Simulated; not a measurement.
`C[BH][SnH2][Cl]` + `N=C=O` → `O=C=[N][SnH2][Cl]` + `BC` at 500 K and 1 bar (cleavage of the Sn–B bond).

Isolated molecules relaxed with PBE0-D4/def2-TZVP; ΔE leaves out vibrations. CBS: MP2 limit from def2 TZ/QZ plus the TZ coupled-cluster correction, frozen cores. This one scheme is used for every species. def2 core potentials past Kr. For Sn outer-core shells are correlated without core-valence functions, which leaves a few kJ/mol of doubt a bond. One conformer a species, not always the lowest.

| species | CCSD(T)/CBS energy (Eh) | H − E (kJ/mol) | S (J/(mol·K)) |
| --- | --- | --- | --- |
| `C[BH][SnH2][Cl]` | -740.27747 | 213.6 | 442.5 |
| `N=C=O` | -168.51995 | 77.7 | 264.2 |
| `O=C=[N][SnH2][Cl]` | -842.98343 | 116.5 | 428.8 |
| `BC` | -65.83255 | 172.2 | 281.8 |

H − E and S are ideal-gas, rigid-rotor, harmonic terms from PBE0-D4/def2-TZVP, for one conformer and one mirror image of each species. 1 Eh = 2625.50 kJ/mol, R = 8.31446 J/(mol·K).

By hand: ΔE, ΔH, ΔS and ΔG.

ΔE = (-842.98343) + (-65.83255) − (-740.27747) − (-168.51995) = -0.01856 Eh = -48.7 kJ/mol. Δ(H − E) = 116.5 + 172.2 − 213.6 − 77.7 = -2.6, so ΔH = -51.3 kJ/mol. ΔS = 428.8 + 281.8 − 442.5 − 264.2 = 3.9 J/(mol·K). ΔG = -51.3 − 500 × (3.9)/1000 = -53.2 kJ/mol.

By hand: the equilibrium constant, and the temperature at which ΔG would vanish if ΔH and ΔS stayed fixed.

log₁₀ K = −ΔG/(RT ln 10) = 5.6. ΔH and −TΔS have one sign here, so there is no such temperature. One of them is within its doubt of zero, so this could turn.

The number of gas molecules stays the same, so ΔS is small and ΔH decides. A doubt of 5 kJ/mol in ΔE shifts log₁₀ K by 0.5 here. Other conformers and mirror images would add mixing entropy, several J/(mol·K) or more a flexible species. Modes under 60 cm⁻¹, often nearly free rotors, make the harmonic entropy too high. These are equilibria of isolated gas molecules and say nothing of rates. Largest T1 diagnostic: 0.018 (customary marks: 0.02 for closed shells, 0.045 for open ones).

Wall-clock times of runs on species here (4 to 10 atoms): PBE0-D4/def2-TZVP relaxation (4 runs), 11 to 66 s each; PBE0-D4/def2-TZVP vibrational analysis (4 runs), 16 to 73 s each. They ran on 2 to 4 threads of Intel Xeon 6975P-C (where recorded). Some hosts were shared, so the times are rough. The program was a development build.
